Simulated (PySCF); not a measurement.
**CH4O3Zn2**

CH4O3Zn2 is a small molecule, neutral, singlet. The structure, one conformer, was relaxed in the gas phase by PBE0-D3(BJ)/def2-SVP. No frequency run checks that it is a minimum.

SMILES: C[O][Zn][O][Zn][OH]

```xyz
10

O    -1.817   -1.950    3.654
Zn   -0.519   -1.486    2.546
O     0.889   -1.092    1.582
Zn    1.069   -0.078    0.168
O     1.453    0.944   -1.224
C     0.598    1.300   -2.256
H    -2.697   -1.928    3.267
H     0.223    0.437   -2.845
H    -0.294    1.872   -1.921
H     1.135    1.954   -2.969
```
Atom numbers follow the order of the file, from 1.

Shieldings: GIAO PBE0/pcSseg-1. Shifts are against computed references at the same level: C TMS (σ 184.4 ppm), H TMS (σ 31.27 ppm). Core levels by delta-SCF with SCAN, pcX-2 on the ionised atom and pcseg-1 elsewhere, spin-free X2C; from the vacuum level, for chosen atoms.

(1) Give the shieldings and core levels atom by atom.

(2) Which of O1, O3, O5 holds its core electrons tightest, and by how much against the loosest?

(3) By CAM-B3LYP/def2-SVPD (TDDFT singlets, Tamm-Dancoff triplets, ionisation by delta-SCF), where does absorption start, and what does vertical ionisation take?

## Answers

(1) 
```csv
atoms,bonded to,σ (ppm),δ (ppm),core level (eV)
O1,1 Zn + 1 H,371.9,-,1s 537.55
Zn2,2 O,1576.2,-,-
O3,2 Zn,402.1,-,1s 536.41
Zn4,2 O,1634.2,-,-
O5,1 C + 1 Zn,349.7,-,1s 537.06
C6,1 O + 3 H,126.0,58.4,1s 291.96
H7,1 O,31.59,-0.32,-
H8 H9 H10,1 C,27.25,4.02,-
```

Values are those of this one static structure, with the three H of a rotating XH3 group averaged; atoms that internal rotation interchanges would show their mean in an NMR spectrum.

(2) O1 (bonded to 1 Zn + 1 H), by 1.13 eV over O3 (bonded to 2 Zn).

(3) The first singlet with intensity lies at 5.31 eV (f 0.010); what lies below it is dark. The lowest singlet lies at 4.80 eV (f 0.001), the strongest of the first 6 at 6.06 eV (f 0.077), the lowest triplet at 4.50 eV; vertical ionisation takes 9.74 eV.

Cost: 3 timed runs behind this (inputs of 10 atoms) took 27 s to 4.8 min of wall time each, on one thread of Arm Neoverse V1. Among them: PBE0/pcSseg-1 NMR shielding, 27 s; TDDFT CAM-B3LYP/def2-SVPD, 4.8 min. Each time covers all that its run computed. The hosts were shared with other jobs, which can slow a run.
